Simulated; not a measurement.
Values are calculated unless marked as measured or tabulated.
Numerical settings for the mendelevium ion Md2+, [Rn] 5f13. Level of theory: Dirac Kohn-Sham, BLYP, spin-unpolarised, spherical densities, point nucleus; open shells fill j = l - 1/2 first (a radial shooting solver on a logarithmic mesh with Libxc functionals). The defaults (mesh step 0.008 in ln r, mesh end at 40 bohr or more with all orbitals vanishing there, Anderson mixing 0.5 over 9 steps, residual threshold near 1e-9 with the energy settled to 1e-9 hartree or 1e-11 of itself, here a cap of 95 iterations) give E = -35858.850 hartree and 5f7/2 at -18.944 eV in 16 iterations. Times are rough (one thread of a shared host). Changes against that run (0 stands for a change within the tolerance of the run):

[
 {"setting": "mesh step in ln r 0.005", "iterations": "16", "converged": "yes", "E (mhartree)": "0", "e(5f7/2) (meV)": "0", "CPU (s)": "0.33"},
 {"setting": "mesh step in ln r 0.003", "iterations": "16", "converged": "yes", "E (mhartree)": "0", "e(5f7/2) (meV)": "0", "CPU (s)": "0.54"},
 {"setting": "mesh step in ln r 0.12", "iterations": "4", "converged": "no", "E (mhartree)": "diverged", "e(5f7/2) (meV)": "-", "CPU (s)": "0.01"},
 {"setting": "mesh end (bohr) 20", "iterations": "16", "converged": "yes", "E (mhartree)": "0", "e(5f7/2) (meV)": "0", "CPU (s)": "0.21"},
 {"setting": "mesh end (bohr) 12", "iterations": "16", "converged": "yes", "E (mhartree)": "0", "e(5f7/2) (meV)": "0", "CPU (s)": "0.2"},
 {"setting": "residual threshold 1e-05", "iterations": "13", "converged": "yes", "E (mhartree)": "0", "e(5f7/2) (meV)": "-0.0884", "CPU (s)": "0.19"},
 {"setting": "residual threshold 0.1", "iterations": "9", "converged": "yes", "E (mhartree)": "+0.0274", "e(5f7/2) (meV)": "-64.6", "CPU (s)": "0.15"},
 {"setting": "mixing 0.01", "iterations": "43", "converged": "yes", "E (mhartree)": "0", "e(5f7/2) (meV)": "0", "CPU (s)": "0.49"},
 {"setting": "linear mixing, mixing 0.2", "iterations": "90", "converged": "yes", "E (mhartree)": "0", "e(5f7/2) (meV)": "0", "CPU (s)": "0.84"},
 {"setting": "linear mixing, mixing 0.05", "iterations": "95", "converged": "no", "E (mhartree)": "+0.0647", "e(5f7/2) (meV)": "-93.7", "CPU (s)": "1.1"},
 {"setting": "mixing history 20", "iterations": "21", "converged": "yes", "E (mhartree)": "0", "e(5f7/2) (meV)": "0", "CPU (s)": "0.25"},
 {"setting": "iteration cap 5", "iterations": "5", "converged": "no", "E (mhartree)": "+42.1", "e(5f7/2) (meV)": "-1.87e+03", "CPU (s)": "0.09"}
]

No run marked as converged misses the energy by more than 1 mhartree. A mesh that ends early acts as a hard wall.

Hardware used for the timed runs behind this: one thread of Arm Neoverse V2. The machines were shared with other jobs.
